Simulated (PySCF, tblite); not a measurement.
Isomers of C5H2F3O (doublet state), one GFN2-xTB conformer each. Single-point energies are computed at B3LYP/pcH-1 (PySCF, gas phase, no added dispersion term), electronic only. GFN2-xTB treats the open shell by occupation alone, and not every SCF solution was tested for stability.

```tsv
SMILES	GFN2-xTB relative energy (kJ/mol)
O=C([C]1C=C1)C(F)(F)F	51.5
O[C]1C=C1C(F)=C(F)F	69.3
O=c1cc1[C@H](F)[C](F)F	93.9
O=c1cc1[C](F)C(F)F	0.0
```

Conformers: `[O:1]=[C:2]([C:3]1[CH:4]=[CH:5]1)[C:6]([F:7])([F:8])[F:9]` (doublet state) with O1–C2–C3–C4 180°; `[OH:1][C:2]1[CH:3]=[C:4]1[C:5]([F:6])=[C:7]([F:8])[F:9]` (doublet state) with H–O1–C2–C3 180°, C3–C4–C5–F6 180°; `[O:1]=[c:2]1[cH:3][c:4]1[C@H:5]([F:6])[C:7]([F:8])[F:9]` (doublet state) with C3–C4–C5–F6 178°, C4–C5–C7–F8 -76°; `[O:1]=[c:2]1[cH:3][c:4]1[C:5]([F:6])[CH:7]([F:8])[F:9]` (doublet state) with C3–C4–C5–F6 -174°, C4–C5–C7–F8 60°.

Question: What does B3LYP/pcH-1 give for the same structures?

Answer: 
```json
{"SMILES": "O=C([C]1C=C1)C(F)(F)F", "B3LYP/pcH-1 E (Eh)": "-566.37129", "B3LYP/pcH-1 (kJ/mol)": "0.0", "GFN2-xTB (kJ/mol)": "51.5", "point group": "Cs"}
{"SMILES": "O=c1cc1[C](F)C(F)F", "B3LYP/pcH-1 E (Eh)": "-566.36223", "B3LYP/pcH-1 (kJ/mol)": "23.8", "GFN2-xTB (kJ/mol)": "0.0", "point group": "C1"}
{"SMILES": "O=c1cc1[C@H](F)[C](F)F", "B3LYP/pcH-1 E (Eh)": "-566.34062", "B3LYP/pcH-1 (kJ/mol)": "80.5", "GFN2-xTB (kJ/mol)": "93.9", "point group": "C1"}
{"SMILES": "O[C]1C=C1C(F)=C(F)F", "B3LYP/pcH-1 E (Eh)": "-566.32288", "B3LYP/pcH-1 (kJ/mol)": "127.1", "GFN2-xTB (kJ/mol)": "69.3", "point group": "Cs"}
```

GFN2-xTB puts O=c1cc1[C](F)C(F)F lowest instead; measured from each level's own lowest isomer, the values differ by up to 57.8 kJ/mol (O[C]1C=C1C(F)=C(F)F: 69.3 against 127.1). As drawn, the highest has an O–H bond, which the lowest lacks.

Question: What happens when harmonic zero-point energies from GFN2-xTB frequencies are added?

Answer: 
```csv
SMILES,ZPE (kJ/mol),electronic (kJ/mol),with ZPE (kJ/mol)
O=C([C]1C=C1)C(F)(F)F,145.2,0.0,0.0
O=c1cc1[C](F)C(F)F,147.4,23.8,26.0
O=c1cc1[C@H](F)[C](F)F,147.3,80.5,82.7
O[C]1C=C1C(F)=C(F)F,144.4,127.1,126.4
```

The zero-point energies span 3.0 kJ/mol. The order is unchanged.

Wall times with 11 atoms in the input: PySCF (4 runs), 47 to 70 s each. They ran on one thread of Arm Neoverse V1 or Arm Neoverse V2. Each time covers all that its run computed. The hosts were shared, so the times are rough.
